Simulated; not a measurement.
System: C3H5N, charge 0, singlet. C3H5N (SMILES C(=CN)=C).
B3LYP-D3(BJ)/def2-TZVP minimum from the program:
```xyz
9

C      1.9207    -0.0397     0.1128
C      0.6376    -0.2306    -0.0044
C     -0.6455    -0.4187    -0.1694
N     -1.6558     0.5509    -0.0384
H      2.5235     0.3267    -0.7142
H      2.4486    -0.2386     1.0415
H     -0.9992    -1.3891    -0.5034
H     -2.5059     0.1910     0.3714
H     -1.3532     1.3877     0.4396
```
Charge 0, spin multiplicity 1.

Atomisation energy term by term, kcal/mol (programs: the program). UHF or UKS for unpaired electrons; spin-orbit terms are left out. Correlated methods leave the cores frozen. Rows without X2C or -DK are non-relativistic. CBS(X,Y): correlation extrapolated as X^-3, Hartree-Fock from the larger set. A bracket is a step between two methods taken in the basis named. 'core' is core correlation in cc-pwCVTZ, 'X2C' scalar relativity in cc-pVTZ-DK, both at CCSD(T). For partners of very few electrons the exact lower level stands in for a higher one.

| term | basis | kcal/mol |
|---|---|---|
| Hartree-Fock | cc-pVQZ | 616.07 |
| CCSD correlation | CBS(cc-pVTZ,cc-pVQZ) | 235.24 |
| (T) | CBS(cc-pVTZ,cc-pVQZ) | 17.39 |
| CCSDT(Q) - CCSD(T) | cc-pVDZ | 0.89 |
| core correlation | cc-pwCVTZ | 4.23 |
| scalar relativity | X2C, cc-pVTZ-DK | -0.76 |
| minus zero-point energy | B3LYP-D3(BJ)/def2-TZVP, harmonic | -45.92 |
| sum: D0 |  | 827.1 |
